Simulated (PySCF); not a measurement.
## From a computed spectrum to the compound

A species of 3 atoms with charge 3 has these harmonic modes (PBE0, small Gaussian bases with core potentials, PySCF 2.14.0):

```json
{"cm⁻¹": "240", "km/mol": "17.2", "symmetry": "σ+"}
{"cm⁻¹": "252", "km/mol": "0.0", "symmetry": "π"}
{"cm⁻¹": "252", "km/mol": "0.0", "symmetry": "π"}
{"cm⁻¹": "2409", "km/mol": "0.2", "symmetry": "σ+"}
```

Which species is it, and in which structure?

[La(CO)]3+ (singlet):
```xyz
3

La    0.0000    0.0000   -0.5670
C     0.0000    0.0000    2.1779
O     0.0000    0.0000    3.2897
```
Ideal gas at 298.15 K and 1 bar: S = 270.5 J/(mol K), Cp = 51.3 J/(mol K), H − H(0 K) = 12.5 kJ/mol (rigid rotor, harmonic modes, spin degeneracy alone). 
 Other answers can fit too; this one was computed.
